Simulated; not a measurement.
Reactions of C4H8BF, SMILES `C=CCB(C)F`.

Isolated molecules relaxed with PBE0-D4/def2-TZVP; ΔE leaves out vibrations. CCSD(T)/CBS adds triple-zeta CCSD(T) − MP2 to the extrapolated MP2 energy (def2 sets, frozen cores). This one scheme is used for every species. def2 core potentials past Kr. For I outer-core shells are correlated without core-valence functions, which leaves a few kJ/mol of doubt a bond. One conformer a species, not always the lowest.

Order these by ΔE at CCSD(T)/CBS, lowest first. (Estimate.)
A. `C=CCB(C)F` + HI → `CB(F)I` + propene
B. `C=CCB(C)F` + orthosilicic acid → `C=CO[Si](O)(O)O` + `CB(C)F`
C. `C=CCB(C)F` → `C[C@@H](F)[C@@H]1BC1`
D. `C=CCB(C)F` + `CC(C)CCl` → `CB(F)CCl` + `C=CCC(C)C`
E. `C=CCB(C)F` + H₂ → `CBF` + propene
F. `C=CCB(C)F` + H₂ → `CB(C)F` + ethylene
G. `C=CCB(C)F` → `C=CB(F)CC`
H. `C=CCB(C)F` + acetylene → `C#CB(C)F` + propene

A (-63.9 kJ/mol), F (-55.5 kJ/mol), H (-42.5 kJ/mol), E (-13.4 kJ/mol), G (+4.4 kJ/mol), D (+15.0 kJ/mol), B (+34.1 kJ/mol), C (+305.1 kJ/mol).

Largest T1 diagnostic: 0.013, for `C#CB(C)F`.

Wall times of runs on species here: PBE0-D4/def2-TZVP vibrational analysis (12 runs), 0.15 s to 5 min each. They ran on 2 to 4 threads of various AMD EPYC, Arm Neoverse and Intel Xeon processors (where recorded). Some shared hosts; development build.
